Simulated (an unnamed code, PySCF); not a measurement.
N$_{2}$, charge -1, doublet, geometry from GFN2-xTB (a state made from the parent by changing its charge; the spin is typed, not shown lowest) (a gas-phase anion, which may not be bound at this level). Base run: CASSCF(3,4)/STO-3G run with PySCF.

Here is a job for PySCF.
```python
from pyscf import gto, scf, mcscf
import numpy

mol = gto.Mole()
mol.atom = '''
    N    -0.00000000   -0.00000000   -0.60546700
    N     0.00000000    0.00000000    0.60546700
'''
mol.basis = 'sto-3g'
mol.charge = -1
mol.spin = 1
mol.verbose = 4
mol.build()

mf = scf.ROHF(mol)
mf.kernel()
mc = mcscf.CASSCF(mf, 4, 3)
mc.fix_spin_(ss=0.75)
mc.kernel()
occ = numpy.linalg.eigvalsh(mc.fcisolver.make_rdm1(mc.ci, mc.ncas, mc.nelecas))[::-1]
ss = mc.fcisolver.spin_square(mc.ci, mc.ncas, mc.nelecas)[0]
print('natural occupations', occ.round(4), ' <S^2>', round(ss, 4))
```

Programs used: unnamed code, PySCF; a row that names a program was run with it.

The base run was repeated with changes; each row names its change, and settings that it needs were set with it.

```csv
change,ΔE vs base (mEh),natural occupations,<S^2> of the state
base,0.000,1.89 1.00 0.11 0.00,0.75
state_average = 2 states,0.002,-,-
fix_spin_ = off,0.000,1.89 1.00 0.11 0.00,0.75
correction = SC-NEVPT2,-60.469,1.89 1.00 0.11 0.00,0.75
"code = unnamed; correction = SC-NEVPT2, all electrons",-60.468,-,-
orbitals = fixed (CASCI),0.005,1.89 1.00 0.11 0.00,0.75
code = unnamed,0.001,-,-
solver = newton,0.000,1.89 1.00 0.11 0.00,0.75
"active space = 5 electrons, 4 orbitals",?,?,0.75
"active space = 7 electrons, 6 orbitals",?,?,0.75
conv_tol = 1e-5,0.000,1.89 1.00 0.11 0.00,0.75
```

Task: Fill in the missing entries.

Result: 
- active space = 5 electrons, 4 orbitals, ΔE vs base (mEh): -26.778
- active space = 5 electrons, 4 orbitals, natural occupations: 1.97 1.90 1.03 0.10
- active space = 7 electrons, 6 orbitals, ΔE vs base (mEh): -69.447
- active space = 7 electrons, 6 orbitals, natural occupations: 1.98 1.97 1.91 1.03 0.09 0.02

Active orbitals are taken around the Fermi level unless the row says otherwise; CASSCF can end in different local minima, and two programs can end on different orbitals. State-averaged rows give the lowest state.

Open shells are given as the SCF converged; they aren't shown to be the lowest states, and a large step between rows can be another state.

A gas-phase anion may not be bound at this level; its values then depend on the basis.
